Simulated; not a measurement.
Ge V, configuration [Ar] 3d9.5 4p0.5 (fractional occupations, a model configuration).

All-electron calculation, scalar-relativistic Kohn-Sham, PBEsol, spin-polarised, spherical densities, finite nucleus; open shells are filled with parallel spins first; Fermi nuclear charge, rms radius 4.0742 fm. Program: a radial shooting solver on a logarithmic mesh with Libxc functionals.

Energy parts (hartree):
| part | energy |
|---|---|
| total | -2092.75404 |
| kinetic | 2130.57767 |
| electron-nucleus | -4988.83520 |
| Hartree | 841.94718 |
| exchange-correlation | -76.44370 |

Orbitals (lengths in bohr, moments of r in powers of bohr):
orbital,occ.,eigenvalue (hartree),<r>
1s up,1,-404.5626,0.04703
1s down,1,-404.5611,0.04703
2s up,1,-52.44917,0.2102
2s down,1,-52.43342,0.2101
2p up,3,-46.10842,0.1838
2p down,3,-46.09584,0.1838
3s up,1,-8.21947,0.6218
3s down,1,-8.19242,0.6219
3p up,3,-6.27743,0.6422
3p down,3,-6.25013,0.6422
3d up,5,-3.08840,0.7025
3d down,4.5,-3.05899,0.7019
4p up,0.5,-1.58245,1.965
4p down,0,-1.53564,1.957

The highest occupied level is 4p up at -43.061 eV. The spin density at the nucleus is -0.3222 e/bohr^3 (1s -0.0779, 2s -0.5138, 3s 0.2695). Spin moment in Bohr magnetons: 1. Summed over all electrons, <r^2> = 12.21 bohr^2, which gives a Langevin (diamagnetic) susceptibility term of -9.67 x 10^-6 cm^3/mol. The electron density at the nucleus is 3.2e+04 e/bohr^3 (large components only).

Timing: the run behind this took 0.13 s of wall time on one thread (processor not recorded).
